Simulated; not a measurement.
Starting geometry of a relaxation: C3H4O (intended: SMILES C#CCO), positions of C1 and O4 exchanged; pre-relaxed with PBE0-D3(BJ)/def2-TZVP. The geometry shown is the pre-relaxed one.

```xyz
8

C     -1.1928     0.4883     0.5604
C      0.9786    -0.5740    -0.5302
C     -0.0034    -0.0946    -0.0369
O      2.0049    -1.1673    -1.0840
H      2.7696    -0.5811    -1.0688
H     -1.4127     1.4698     0.1328
H     -1.0817     0.6086     1.6411
H     -2.0626    -0.1499     0.3855
```
Charge 0, spin multiplicity 1.

Level of theory: frozen-core MP2/def2-TZVP, restricted as run.

After 6 energy evaluations the energy has fallen by 1.29 kJ/mol and it keeps the bonding that the shown geometry already has, which is not the intended one, SMILES CC#CO. The end point (C1): not proven a minimum (small imaginary modes left: 14i cm⁻¹).

Final geometry:
Distances (Å): C1–C3 1.461, C1–H6 1.091, C1–H7 1.091, C1–H8 1.091, C2–C3 1.212, C2–O4 1.320, O4–H5 0.968; angles (°): C3–C1–H6 111.2, C3–C1–H7 111.3, C3–C1–H8 110.6, H6–C1–H7 108.1, H6–C1–H8 107.8, H7–C1–H8 107.9, C3–C2–O4 176.1, C1–C3–C2 179.9, C2–O4–H5 108.7.

Another start of this set ends 6.46 kJ/mol lower at this level (the intended structure, SMILES C#CCO; C1). Bonds are judged by distance (1.2 times the sum of covalent radii, 1.32 for bridging hydrogen, 1.5 where pieces are held stiffly; atoms across a flat four-ring of two O, N, S or halogen bridges, and doubly bridged s-block atoms, are not joined).
